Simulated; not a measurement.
**Abstraction of Cl: CHBr2Cl + GaHCl → CHBr2 + GaHCl2**

Species: CHBr2Cl (chlorodibromomethane) `ClC(Br)Br`, singlet; GaHCl `[Cl][GaH]`, doublet; CHBr2 `Br[CH]Br`, doublet; GaHCl2 `[Cl][GaH][Cl]`, singlet. A radical takes Cl: the energy is the difference in strength between the C–Cl bond broken and the Ga–Cl bond made.

Shapes, held fixed at every level: PBE0-D4/def2-TZVP. Programs: an electronic-structure code. The zero-point and thermal change to 298 K, harmonic and unscaled (PBE0-D4/def2-TZVP), is -1.8 kJ/mol.

Problem. Estimate ΔH(298 K) of this reaction.

Solution. The highest level, CCSD(T)/def2-TZVPP, gives ΔH(298 K) = -128.9 kJ/mol; the levels span -143.3 to -101.3. The column of differences is taken from that level and isn't an error. No measured value is set beside it here. Open shells run unrestricted. Relativity is left out for Br, Ga. Outer-core shells of Br, Ga are correlated, in sets that cover them unevenly.

```tsv
level	kind	ΔH(298 K) (kJ/mol)	less CCSD(T)/def2-TZVPP
MP2/def2-SVP	perturbation theory	-129.4	-0.5
SPW92/def2-TZVPP	LDA	-101.3	+27.6
r2SCAN-D4/def2-TZVPP	meta-GGA	-131.2	-2.3
B3LYP-D4/def2-TZVPP	global hybrid	-119.3	+9.6
CCSD(T)/def2-SVP	coupled cluster or CI	-138.3	-9.4
CCSD/def2-SVP	coupled cluster or CI	-143.3	-14.4
CCSD/def2-TZVPP	coupled cluster or CI	-135.0	-6.1
CCSD(T)/def2-TZVPP	coupled cluster or CI	-128.9	0.0
```

Cost: 24 timed runs behind this (inputs of 3 to 5 atoms) took 0.95 to 70 s of wall time each (median 6 s), on 2 to 4 threads of Arm Neoverse V1 (where recorded). Among them: CCSD(T)/def2-SVP single point (4 runs), 1.9 to 8 s each; PBE0-D4/def2-TZVP vibrational analysis (4 runs), 29 to 63 s each. The times give a sense of scale, and aren't a controlled comparison. Some hosts were shared with other jobs. The program was a development build.
